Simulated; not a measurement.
Pulling on the Ga1–H2 bond in GaH3O2 (SMILES [OH][GaH][OH]) (multiplicity 1 held, fragments rigid). Energies count from the point at 1.547 Å.
Geometry at that point (charge 0, multiplicity 1):
```
atom    x (Å)    y (Å)    z (Å)
----  -------  -------  -------
Ga    -0.2440  -0.1775  -0.1512
H     -1.3542  -1.0163  -0.8271
O      0.0204   1.5378  -0.5766
H      0.7423   1.9403  -0.0819
O      0.9023  -0.7560   1.1056
H      0.7953  -1.6758   1.3651
```

Restricted levels (R-, RO-) in cc, def2 and unpolarised 6-31G sets keep to the state of the molecule at rest. U- levels take the lowest unrestricted solution at each point, which mixes spins at long bonds. Active spaces are followed from a long bond inwards. Curves can end on different states.

Correlated levels freeze the cores. Filled d and f shells under p-block atoms count as core.

Run with an electronic-structure code (Gaussian orbitals). Values without a source in brackets are computed.

```csv
level,energy at R = 4.950 Å (kJ/mol)
U-HF/cc-pVDZ,273.3
R-MP2/cc-pVDZ,456.4
U-MP2/cc-pVDZ,?
R-SCS-MP2/cc-pVDZ,?
U-CCSD/cc-pVDZ,341.3
R-CCSD(T)/cc-pVDZ,310.9
U-CCSD(T)/cc-pVDZ,340.4
"CASSCF(2,2)/cc-pVDZ",314.7
"FIC-MRCISD+Q on CASSCF(2,2)/cc-pVDZ",343.7
```

At this stretch R-CCSD(T) (310.9 kJ/mol) has fallen below U-CCSD(T) (340.4) and FIC-MRCISD+Q (343.7) because the perturbative triples on a closed-shell reference overshoot as the bond breaks: this is a failure of the method, not the bond's true energy.

Problem. Fill in the missing entries.

Solution. 
- U-MP2/cc-pVDZ, energy at R = 4.950 Å (kJ/mol): 326.8
- R-SCS-MP2/cc-pVDZ, energy at R = 4.950 Å (kJ/mol): 418.4

Doubts at one or more of the structures used: a spin-contaminated determinant (U-HF/cc-pVDZ, U-MP2/cc-pVDZ, U-CCSD/cc-pVDZ, U-CCSD(T)/cc-pVDZ); a restricted determinant that unrestricted orbitals would lower (R-MP2/cc-pVDZ, R-SCS-MP2/cc-pVDZ, R-CCSD(T)/cc-pVDZ); other coupled-cluster roots lie near (R-CCSD(T)/cc-pVDZ); T1 above 0.05 (R-CCSD(T)/cc-pVDZ).

The program is a code for electronic structure.
